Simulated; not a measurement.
The numbers below are computed, except where a source is named.
Pu II, 93 electrons, occupied as [Rn] 5f6 6d0.5 7s0.5 (fractional occupations, a model configuration).

Code: a radial shooting solver on a logarithmic mesh with Libxc functionals. Model: scalar-relativistic Kohn-Sham, PBE, spin-polarised, spherical densities, finite nucleus; open shells are filled with parallel spins first (spin-orbit coupling, left out, can overturn this in heavy ions); Fermi nuclear charge, rms radius 5.8948 fm.

Energy parts (eV):
part                       energy
total                  -804071.30
kinetic                 952872.22
electron-nucleus      -2041720.76
Hartree                 298129.94
exchange-correlation    -13352.69

Orbitals (lengths in bohr, moments of r in powers of bohr; r(max) is where P^2 peaks):
| orbital | occ. | eigenvalue (eV) | <r^2> | <r^4> | r(max) |
|---|---|---|---|---|---|
| 1s up | 1 | -122179.4 | 0.0002464 | 1.747e-07 | 0.007817 |
| 1s down | 1 | -122179.4 | 0.0002464 | 1.747e-07 | 0.007817 |
| 2s up | 1 | -23039.21 | 0.003670 | 0.00002367 | 0.04673 |
| 2s down | 1 | -23039.19 | 0.003670 | 0.00002367 | 0.04673 |
| 2p up | 3 | -19010.32 | 0.003316 | 0.00002199 | 0.04016 |
| 2p down | 3 | -19010.30 | 0.003316 | 0.00002199 | 0.04016 |
| 3s up | 1 | -5860.667 | 0.02350 | 0.0008334 | 0.1324 |
| 3s down | 1 | -5860.101 | 0.02350 | 0.0008333 | 0.1324 |
| 3p up | 3 | -4747.455 | 0.02540 | 0.001009 | 0.1357 |
| 3p down | 3 | -4746.862 | 0.02540 | 0.001009 | 0.1357 |
| 3d up | 5 | -3809.747 | 0.02119 | 0.0007813 | 0.1110 |
| 3d down | 5 | -3809.285 | 0.02118 | 0.0007811 | 0.1110 |
| 4s up | 1 | -1514.623 | 0.1079 | 0.01665 | 0.2945 |
| 4s down | 1 | -1514.252 | 0.1080 | 0.01665 | 0.2945 |
| 4p up | 3 | -1151.033 | 0.1266 | 0.02334 | 0.3157 |
| 4p down | 3 | -1150.727 | 0.1266 | 0.02333 | 0.3157 |
| 4d up | 5 | -794.9702 | 0.1378 | 0.02915 | 0.3185 |
| 4d down | 5 | -794.6326 | 0.1378 | 0.02911 | 0.3186 |
| 4f up | 7 | -421.6933 | 0.1354 | 0.03245 | 0.2755 |
| 4f down | 7 | -421.1498 | 0.1353 | 0.03234 | 0.2756 |
| 5s up | 1 | -342.4754 | 0.4581 | 0.2937 | 0.6090 |
| 5s down | 1 | -340.6254 | 0.4559 | 0.2908 | 0.6082 |
| 5p up | 3 | -229.1411 | 0.5849 | 0.4879 | 0.6778 |
| 5p down | 3 | -226.6764 | 0.5813 | 0.4820 | 0.6764 |
| 5d up | 5 | -112.4130 | 0.8107 | 0.9936 | 0.7639 |
| 5d down | 5 | -109.3215 | 0.8051 | 0.9824 | 0.7612 |
| 5f up | 6 | -8.6015 | 2.479 | 15.53 | 0.9935 |
| 5f down | 0 | -5.3719 | 2.853 | 23.73 | 0.9908 |
| 6s up | 1 | -55.5736 | 2.241 | 7.241 | 1.293 |
| 6s down | 1 | -52.2316 | 2.274 | 7.498 | 1.297 |
| 6p up | 3 | -28.9315 | 3.527 | 18.83 | 1.557 |
| 6p down | 3 | -26.2090 | 3.639 | 20.24 | 1.570 |
| 6d up | 0.5 | -6.9621 | 11.00 | 219.7 | 2.355 |
| 7s up | 0.5 | -9.0318 | 15.80 | 373.2 | 3.282 |

The highest occupied level is 6d up at -6.962 eV. The density falls to 0.001 e/bohr^3 at r = 4.40 bohr. Spin moment in Bohr magnetons: 7. Summed over all electrons, <r^2> = 71.47 bohr^2, which gives a Langevin (diamagnetic) susceptibility term of -56.6 x 10^-6 cm^3/mol. The electron density at the nucleus is 8.026e+06 e/bohr^3 (large components only). The spin density at the nucleus is 75.51 e/bohr^3 (1s 0.35, 2s -1.81, 3s -14.28, 4s 14.05, 5s -59.94, 6s 37.55, 7s 99.59).

The calculation behind this took 0.34 s (wall time) on one thread (processor not recorded).
